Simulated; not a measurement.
## One elementary step

Start structure (CH5BCl2, closed shell), relaxed at PBE0-D4/def2-TZVP:

B1  (-1.970, 0.023, -0.297)
H2  (-2.094, -0.625, 0.690)
Cl3  (-1.778, -0.771, -1.826)
Cl4  (-1.995, 1.754, -0.195)
H5  (0.756, -0.518, 0.904)
C6  (1.567, -0.076, 0.325)
H7  (2.113, 0.628, 0.952)
H8  (2.239, -0.864, -0.012)
H9  (1.162, 0.449, -0.540)
(Å)

The step: BHCl₂ ([Cl][BH][Cl]) + CH₄ → CH₃BCl₂ ([CH3][B]([Cl])[Cl]) + H₂; bonds formed: B1–C6, H2–H5; bonds broken: B1–H2, H5–C6. Program: an electronic-structure code. Basis: def2-TZVPP and def2-QZVPP. Cores are frozen in the correlated methods. Extrapolation: Hartree–Fock as exp(−7.88 √X), correlation as X^−2.97. Energies below are by CCSD(T) at an estimated basis limit (MP2 extrapolated from triple and quadruple zeta, plus CCSD(T) − MP2 in triple zeta).

Problem. What are the electronic barrier and the energy of the step, from the start structure to the end structure? (Judge from chemistry; the value comes from the calculation.)

Solution. Computed: Barrier 170.7 kJ/mol; step energy 15.5 kJ/mol (uphill); reverse barrier, their difference, 155.2 kJ/mol. Barrier and step energy count from the start structure, the reverse barrier from the end structure.

The saddle point: One imaginary mode of 1162i cm⁻¹.
| pair | start (Å) | saddle (Å) | end (Å) |
| --- | --- | --- | --- |
| B1–C6 | 3.59 | 1.74 | 1.55 |
| H2–H5 | 2.86 | 1.08 | 0.75 |
| B1–H2 | 1.19 | 1.29 | 3.16 |
| H5–C6 | 1.09 | 1.44 | 3.42 |

Zero-point energy (harmonic, PBE0-D4): ZPE is 158.3 kJ/mol at the start and 159.0 kJ/mol at the saddle, so the barrier goes from 170.7 to 171.3 kJ/mol.

The T1 diagnostic stays at or below 0.011. The start structure is not quite a true minimum (one mode of 51i cm⁻¹). The end structure is not quite a true minimum (one mode of 74i cm⁻¹).

Labels in which every atom is bracketed show which atoms are joined, not bond orders.

For scale, one of the runs: CCSD(T)/def2-TZVPP, 216 basis functions, launched by `dft run in.yaml --threads 4 --pin off --events-out ev --progress --plain --max-ram 9574MiB`. The run took 42 s on 4 CPU threads of a Oxide Virtual Turin-like (shared host), with 3.1 GiB of host memory at its peak.
